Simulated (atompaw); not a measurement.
**nickel (Ni): PAW (atompaw) pseudisation with PBE, scalar-relativistic reference atom.**

atompaw 4.2.0.5 was run on this input:

```
Ni 28
GGA-PBE scalarrelativistic loggrid 1500 logderivrange -3 5 201
4 4 3 0 0 0
4 1 0
3 2 8
0 0 0
c
c
c
v
c
c
v
v
2
3.00 2.70 1.95 2.45
y
0.05
n
y
0.65
n
y
0.05
n
custom rrkj gramschmidtortho besselshape
bessel
3.00
1.55
3.00
3.00
1.05
1.05
PWSCFOUT
UPFDX 0.0125d0 UPFXMIN -7.d0 UPFZMESH 28.d0
END
```

Command:

```bash
atompaw < Ni.input > Ni.log
```

Output (summary file):

```
[... start of the log left out ...]
   Valence                  :     -185.18230023574358

 PAW parameters:
       lmax =            2
         rc =    3.0176839140733493
        irc =         1107
   rc_shape =    2.7076042571883567
    rc_vloc =    1.9557614068611919
    rc_core =    2.4497306057229720
   Vloc: truncated form - Vps(r)=A.sin(qr)/r for r<rc
   Projector type: RRKJ pseudization + Gram-Schmidt ortho.
   Bessel compensation charge shape zeroed at   2.7076E+00

 Number of basis functions     6
 No.   n  nodes  l      Energy         Cp coeff         Occ
  1    4    3    0   -0.4147554E+00  0.1000000E+01  0.2000000E+01
  2  999    4    0    0.5000000E-01  0.1000384E+01  0.0000000E+00
  3    4    2    1   -0.9003574E-01  0.1000000E+01  0.0000000E+00
  4  999    3    1    0.6500000E+00  0.3294717E-01  0.0000000E+00
  5    3    0    2   -0.6522364E+00  0.1000000E+01  0.8000000E+01
  6  999    1    2    0.5000000E-01  0.7976697E-02  0.0000000E+00

 Eigenvalues of overlap operator (in the basis of projectors):
    1       -6.94217342E-02
    2        8.75077092E-02
    3        6.94752220E-01
    4        9.01607609E-01
    5        4.89539760E+00
    6        7.13621039E+00

The overlap operator has at least one negative eigenvalue!
It might be not positive definite...
Program is stopping.
This probably means that your projectors are too similar
or that your PAW basis is incomplete.
Advice: try to change your input parameters (f.i. : reference energies).
```

The run stopped because the overlap operator built from these waves and projectors is not positive definite.

The run took about 7.2 s on one core of a shared server CPU.
